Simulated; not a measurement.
Reaction (cleavage of the Zn–Si bond): `[CH3][Zn][SiH2]Cl` + NH₃ → `[CH3][Zn][NH2]` + `[SiH3]Cl`

Isolated molecules relaxed with PBE0-D4/def2-TZVP; ΔE leaves out vibrations. CCSD(T)/CBS adds triple-zeta CCSD(T) − MP2 to the extrapolated MP2 energy (def2 sets, frozen cores). This one scheme is used for every species. Functionals use def2-TZVPP. HSE06 is defined as in plane-wave codes. Scalar relativity is left out up to krypton. One conformer a species, not always the lowest.

Is it downhill or uphill in electronic energy at CCSD(T)/CBS, and by how much? (An estimate is asked.)

The calculation gave: Nearly level: ΔE = +0.01 eV.

What do these levels give: BLYP-D4, r2SCAN-D4, HSE06-D4, ωB97X-V, PBE, BLYP, r2SCAN, r2SCAN0, BHLYP, LC-ωPBE, SCS-MP2/def2-QZVPP, HF/CBS(def2)? (Estimate.)

The program gave: BLYP-D4 0.07, r2SCAN-D4 0.06, HSE06-D4 0.16, ωB97X-V 0.03, PBE 0.14, BLYP 0.04, r2SCAN 0.05, r2SCAN0 0.07, BHLYP 0.02, LC-ωPBE 0.02, SCS-MP2/def2-QZVPP -0.09, HF/CBS(def2) -0.02 eV.

Largest T1 diagnostic among the species: 0.014.

Leaving LDA and LC-ωPBE aside and taking each functional with its dispersion term where it has one, the values, not all of them listed here, spread over 0.18 eV, from B2PLYP to revPBE-D4. LDA lies −0.08 eV from PBE without D4. At CCSD(T), def2-SVP lies +0.10 eV from the extrapolated value and def2-TZVPP −0.02 eV.

Wall times of runs on species here (4 to 9 atoms): CCSD(T)/def2-SVP single point (2 runs), 0.51 to 0.91 s each on 2 threads; PBE0-D4/def2-TZVP vibrational analysis (4 runs), 7.5 s to 2.1 min each on 2 to 4 threads. They ran on various AMD EPYC and Arm Neoverse processors (where recorded). Some hosts were shared with other jobs. The program was a development build.
